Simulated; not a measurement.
Reactions of ClGeH₆NSi (`[NH2][GeH2][SiH2]Cl`).

Program: an electronic-structure code. Geometries: PBE0-D4/def2-TZVP. ΔE: electronic, gas phase. CCSD(T)/CBS adds triple-zeta CCSD(T) − MP2 to the extrapolated MP2 energy (def2 sets, frozen cores). DFT in def2-TZVPP. For Ge outer-core shells are correlated without core-valence functions, which leaves a few kJ/mol of doubt a bond. Scalar relativity is left out up to krypton. Each species was taken in one conformer, which may not be the lowest.

```
                                                                              reaction  CCSD(T)/CBS(def2) (kJ/mol)
             `[NH2][GeH2][SiH2]Cl` + `N[SiH2]CO` → `N[SiH2][GeH2][NH2]` + `OC[SiH2]Cl`                           ?
                   `[NH2][GeH2][SiH2]Cl` + `CCNN` → `CCN[SiH2]Cl` + `[NH2][GeH2][NH2]`                        -237
`[NH2][GeH2][SiH2]Cl` + `[F][GeH2][SiH2]Cl` → `Cl[SiH2][GeH3]` + `N[SiH](Cl)[GeH2][F]`                         -74
               `[NH2][GeH2][SiH2]Cl` + `O[SiH2]F` → `F[SiH2]O[SiH2]Cl` + `[NH2][GeH3]`                        -109
```

Question: Fill in the missing values. (An estimate is asked.)

Answer: Computed: `[NH2][GeH2][SiH2]Cl` + `N[SiH2]CO` → `N[SiH2][GeH2][NH2]` + `OC[SiH2]Cl`: +2.4 kJ/mol.

Largest T1 diagnostic: 0.011, for `[F][GeH2][SiH2]Cl`.

Wall times of runs on species here (6 to 13 atoms): PBE0-D4/def2-TZVPP single point (13 runs), 0.95 to 5 s each; PBE0-D4/def2-TZVP vibrational analysis (10 runs), 38 s to 3.2 min each. They ran on 2 to 4 threads of various AMD EPYC, Arm Neoverse and Intel Xeon processors (where recorded). Some hosts were shared, so the times are rough. The program was a development build.
